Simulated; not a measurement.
# Nudged elastic band run: CH2AlFN

The input (input.yaml):

```yaml
crystal:
  periodic: [false, false, false]
  atoms:
    - { symbol: "N", position_ang: [-0.05462, 1.498814, -1.193952] }
    - { symbol: C, position_ang: [-0.083632, 0.530177, -0.461163] }
    - { symbol: Al, position_ang: [0.233698, -0.802186, 0.850465] }
    - { symbol: F, position_ang: [1.050584, -2.150973, 0.361716] }
    - { symbol: H, position_ang: [-0.815974, 1.622908, -1.855816] }
    - { symbol: H, position_ang: [-0.330047, -0.69874, 2.298739] }
magnetization:
  spin_polarized: true
  initial_magnetization: 1
basis:
  gaussian: { orbitals: def2-SVP }
hamiltonian:
  xc: hf
neb:
  order_check: false
  images: 5
  f_tol: 0.05
  max_iterations: 60
  final_atoms:
    - { symbol: "N", position_ang: [-0.69385011, 1.13729851, -1.37702745] }
    - { symbol: C, position_ang: [-0.19729913, 0.46542017, -0.49463386] }
    - { symbol: Al, position_ang: [0.19797787, -0.823312, 0.83992045] }
    - { symbol: F, position_ang: [1.13393434, -2.10603442, 0.38678442] }
    - { symbol: H, position_ang: [-0.20163178, 1.97295755, -1.6794762] }
    - { symbol: H, position_ang: [-0.23912219, -0.64632981, 2.32442164] }
  initial_path:
    images:
      - { positions_ang: [[-0.05462, 1.498814, -1.193952], [-0.083632, 0.530177, -0.461163], [0.233698, -0.802186, 0.850465], [1.050584, -2.150973, 0.361716], [-0.815974, 1.622908, -1.855816], [-0.330047, -0.69874, 2.298739]] }
      - { positions_ang: [[-0.06635784, 1.45077249, -1.17994792], [-0.22418842, 0.46961988, -0.50855375], [0.19508321, -0.79654002, 0.86551949], [1.07147229, -2.09741914, 0.36770333], [-0.71398763, 1.69916898, -1.87997971], [-0.26201261, -0.72560219, 2.33524756]] }
      - { positions_ang: [[-0.07809568, 1.40273098, -1.16594385], [-0.36474484, 0.40906276, -0.5559445], [0.15646842, -0.79089404, 0.88057399], [1.09236058, -2.04386528, 0.37369066], [-0.61200125, 1.77542995, -1.90414342], [-0.19397822, -0.75246437, 2.37175612]] }
      - { positions_ang: [[-0.08983352, 1.35468948, -1.15193977], [-0.50530127, 0.34850564, -0.60333525], [0.11785363, -0.78524806, 0.89562848], [1.11324887, -1.99031143, 0.37967799], [-0.51001488, 1.85169093, -1.92830713], [-0.12594383, -0.77932656, 2.40826468]] }
      - { positions_ang: [[-0.29117238, 1.28222582, -1.226969], [-0.40263389, 0.38747715, -0.56710146], [0.14456171, -0.79793604, 0.87705914], [1.12014402, -2.02888576, 0.3820468], [-0.40722051, 1.89211314, -1.84536349], [-0.16366995, -0.73499431, 2.380317]] }
      - { positions_ang: [[-0.49251125, 1.20976217, -1.30199822], [-0.29996651, 0.42644866, -0.53086766], [0.17126979, -0.81062402, 0.8584898], [1.12703918, -2.06746009, 0.38441561], [-0.30442615, 1.93253535, -1.76241984], [-0.20139607, -0.69066206, 2.35236932]] }
      - { positions_ang: [[-0.69385011, 1.13729851, -1.37702745], [-0.19729913, 0.46542017, -0.49463386], [0.19797787, -0.823312, 0.83992045], [1.13393434, -2.10603442, 0.38678442], [-0.20163178, 1.97295755, -1.6794762], [-0.23912219, -0.64632981, 2.32442164]] }
```

Run as:

```bash
$ dft run input.yaml --threads 1 --pin off --max-ram 2048MiB --backend cpu --events-out ev --progress --plain --runs-dir out
```

Output, in part (warnings, iteration lines, the closing report on the highest movable image, with atoms numbered from 0):

```
NEB end point (image 0): max|allowed force component| = 1.177e-2 eV/Å (the criterion of neb.relax_end_points is 1.000e-2)
NEB end point (image 6): max|allowed force component| = 1.283e-2 eV/Å (the criterion of neb.relax_end_points is 1.000e-2)
NEB iter   1: max|band force component| = 6.973e0 eV/Å  barrier→ = 1.3613 eV  barrier← = 1.3613 eV  Δτ_max = 0.1802 Å  (722 SCF iters)
NEB iter   2: max|band force component| = 1.112e0 eV/Å  barrier→ = 0.5894 eV  barrier← = 0.5894 eV  Δτ_max = 0.1967 Å  (269 SCF iters)
NEB iter   3: max|band force component| = 1.390e0 eV/Å  barrier→ = 0.6702 eV  barrier← = 0.6702 eV  Δτ_max = 0.0417 Å  (259 SCF iters)
NEB iter   4: max|band force component| = 9.520e-1 eV/Å  barrier→ = 0.6144 eV  barrier← = 0.6144 eV  Δτ_max = 0.0919 Å  (239 SCF iters)
NEB iter   5: max|band force component| = 7.623e-1 eV/Å  barrier→ = 0.5304 eV  barrier← = 0.5304 eV  Δτ_max = 0.1011 Å  (247 SCF iters)
NEB iter   6: max|band force component| = 6.756e-1 eV/Å  barrier→ = 0.4979 eV  barrier← = 0.4979 eV  Δτ_max = 0.0999 Å  (252 SCF iters)
NEB iter   7: max|band force component| = 9.736e-1 eV/Å  barrier→ = 0.5135 eV  barrier← = 0.5135 eV  Δτ_max = 0.0498 Å  (253 SCF iters)
NEB iter   8: max|band force component| = 7.804e-1 eV/Å  barrier→ = 0.5115 eV  barrier← = 0.5115 eV  Δτ_max = 0.0499 Å  (236 SCF iters)
NEB iter   9: max|band force component| = 6.292e-1 eV/Å  barrier→ = 0.5088 eV  barrier← = 0.5088 eV  Δτ_max = 0.0503 Å  (239 SCF iters)
NEB iter  10: max|band force component| = 3.849e-1 eV/Å  barrier→ = 0.5125 eV  barrier← = 0.5125 eV  CI = image 3  Δτ_max = 0.0543 Å  (233 SCF iters)
NEB iter  11: max|band force component| = 7.723e-1 eV/Å  barrier→ = 0.5193 eV  barrier← = 0.5192 eV  CI = image 3  Δτ_max = 0.0271 Å  (246 SCF iters)
NEB iter  12: max|band force component| = 2.092e-1 eV/Å  barrier→ = 0.5220 eV  barrier← = 0.5220 eV  CI = image 3  Δτ_max = 0.0186 Å  (229 SCF iters)
NEB iter  13: max|band force component| = 1.304e-1 eV/Å  barrier→ = 0.5224 eV  barrier← = 0.5224 eV  CI = image 3  Δτ_max = 0.0050 Å  (213 SCF iters)
NEB iter  14: max|band force component| = 4.775e-2 eV/Å  barrier→ = 0.5224 eV  barrier← = 0.5223 eV  CI = image 3  Δτ_max = 0.0000 Å  (856 SCF iters)
Total energy: -11826.25449819 eV, -434.6068366852 hartree
Atom 0 at    -0.367267     1.276240    -1.250118 Å, force     0.017645    -0.017289     0.025214 eV/Å
Atom 1 at    -0.126399     0.460661    -0.438341 Å, force    -0.012778     0.010565    -0.016682 eV/Å
Atom 2 at     0.224984    -0.849375     0.878322 Å, force     0.026363    -0.038239    -0.004982 eV/Å
Atom 3 at     1.133739    -2.154307     0.404964 Å, force    -0.021180     0.030766     0.010499 eV/Å
Atom 4 at    -0.569161     1.958486    -1.934285 Å, force    -0.008822     0.013364    -0.016554 eV/Å
Atom 5 at    -0.295887    -0.691704     2.339447 Å, force    -0.001228     0.000833     0.002504 eV/Å
Dipole moment:    -0.292988     0.666835    -0.348922 e Å
```

It converged. A vibrational analysis at the climbing image gives one clearly imaginary mode, 874i cm⁻¹: a first-order saddle point.

Final band:

```
image  path coordinate (Å)  energy (eV)
    0                 0.00         0.00
    1                 0.23         0.03
    2                 0.47         0.29
    3                 0.70         0.52
    4                 0.94         0.29
    5                 1.18         0.03
    6                 1.42         0.00
```

Time of the run: 100 s on 1 thread of Arm Neoverse V1, with other jobs on the host, peak memory 0.14 GiB.
